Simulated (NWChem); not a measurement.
|  | SMILES | formula | geometry optimised at |
|---|---|---|---|
| A | C([O][AlH][OH])C | C2H7AlO2 | PBE0/def2-SVP |
| B | NB(F)Br | BNH2BrF | PBE0/def2-SVP |
| C | [SiH3][Mg][Cl] | MgSiH3Cl | PBE0/def2-SVP |
| D | S[Se]S | H2SeS2 | B3LYP/6-31G* (spherical d) |

### Question
Rank by dipole moment, lowest first, as NWChem gives it at MN15/6-31G*. Flexible species stand in one conformer each, which need not be the lowest.

### Answer
D (0.16 D), C (1.53 D), A (1.88 D), B (3.16 D)
